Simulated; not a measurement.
These are the eigenvalues of the occupied orbitals of an atom or ion with whole-number occupations (Ry). Method: scalar-relativistic Kohn-Sham, LDA (Slater exchange, Perdew-Wang correlation), spin-polarised, spherical densities, point nucleus; computed with a radial shooting solver on a logarithmic mesh with Libxc functionals.

| orbital | eigenvalue |
|---|---|
| 1s up | -13193.49 |
| 1s down | -13193.49 |
| 2s up | -2650.353 |
| 2s down | -2650.347 |
| 2p up | -2017.011 |
| 2p down | -2017.005 |
| 3s up | -704.0886 |
| 3s down | -704.0857 |
| 3p up | -534.7771 |
| 3p down | -534.7742 |
| 3d up | -428.5455 |
| 3d down | -428.5410 |
| 4s up | -197.5161 |
| 4s down | -197.5109 |
| 4p up | -142.8059 |
| 4p down | -142.8009 |
| 4d up | -102.3785 |
| 4d down | -102.3727 |
| 4f up | -63.94285 |
| 4f down | -63.93738 |
| 5s up | -49.54785 |
| 5s down | -49.53666 |
| 5p up | -31.48512 |
| 5p down | -31.47441 |
| 5d up | -16.97045 |
| 5d down | -16.95839 |
| 6s up | -8.36151 |
| 6s down | -8.31201 |
| 6p up | -3.77166 |
| 6p down | -3.68550 |
| 5f up | -3.67987 |
| 5f down | -3.65493 |
| 7s up | -0.65313 |
| 7s down | -0.57611 |
| 6d up | -0.49025 |
| 6d down | -0.38914 |

Which element is it, and in what charge state? The configuration may be excited. Open shells, if any, are filled with parallel spins first.

Answer. Z = 109, meitnerium, charge 0: Mt in [Rn] 5f14 6d7 7s2. The list shows which subshells hold electrons but not how many an open one holds; the 1s level, -6596.7 hartree, gives Z - s = 114.9 by -(Z - s)^2/2, which with screening and relativity narrows Z to a few neighbours, and the depths of the outer levels then fix element, charge and occupations together.

Timing: the run behind this took 0.54 s on one thread (processor not recorded).
